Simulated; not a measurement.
Several settings on one geometry of OsCp(CO)2(CN) (C8H5NO2Os) (that of the charge 0 singlet, PBE-D4/def2-SVP). The program on 2 threads of AMD EPYC 7R13 on a shared host and a share (18 GiB) of an NVIDIA H100 80GB HBM3; times are rough.

```xyz
17

Os    0.0626    0.0996   -0.6556
C     0.7069   -1.0067    1.2701
C    -0.7281   -0.9898    1.2378
C    -1.1728    0.3685    1.2917
C     0.0010    1.2140    1.3619
C     1.1543    0.3666    1.3496
H     1.3425   -1.8992    1.2645
H    -1.3745   -1.8709    1.1389
H    -2.2156    0.7059    1.2969
H     0.0040    2.3078    1.4422
H     2.1978    0.6994    1.4130
C     1.5771    0.0170   -1.7766
O     2.5418   -0.0317   -2.4241
C    -0.7156    1.4019   -1.7789
O    -1.2102    2.2312   -2.4267
C    -0.8134   -1.3549   -1.7391
N    -1.3578   -2.2587   -2.2656
```

Totals from different functionals, basis sets or treatments of relativity can't be compared as stabilities.

In the def2 sets Os takes a core potential; there is no spin–orbit coupling. Correlated methods freeze 11 core orbitals; core or outer-core shells of Os are correlated, in sets that lack core-valence functions.

The spins typed aren't always the lowest for that charge.

(1) Give the basis size and estimate the energy, ⟨S²⟩, dipole and time of these runs.

| run | method | charge | state | further keys |
| --- | --- | --- | --- | --- |
| 1 | UKS r2SCAN-D3(BJ)/def2-TZVP | 1 | doublet | fitting: {mean_field: def2-universal-jkfit} |
| 2 | RKS B2PLYP/def2-mTZVP | 0 | singlet | accuracy: high; scf: {omitted_lower_state_checks: [starts]}; forces asked |
| 3 | UKS RPBE-D4/def2-TZVP | 0 | triplet | fitting: {mean_field: def2-universal-jkfit}; scf: {lower_state_search: light}; forces asked |

Results:

(1) 
```json
{"run": "1", "functions": "411", "energy (Eh)": "-603.5287", "⟨S²⟩": "0.76", "dipole (D)": "–", "wall time": "16 s"}
{"run": "2", "functions": "270", "energy (Eh)": "-603.3178", "⟨S²⟩": "–", "dipole (D)": "8.04", "wall time": "3.9 min"}
{"run": "3", "functions": "411", "energy (Eh)": "-604.1170", "⟨S²⟩": "2.01", "dipole (D)": "6.27", "wall time": "26 s"}
```
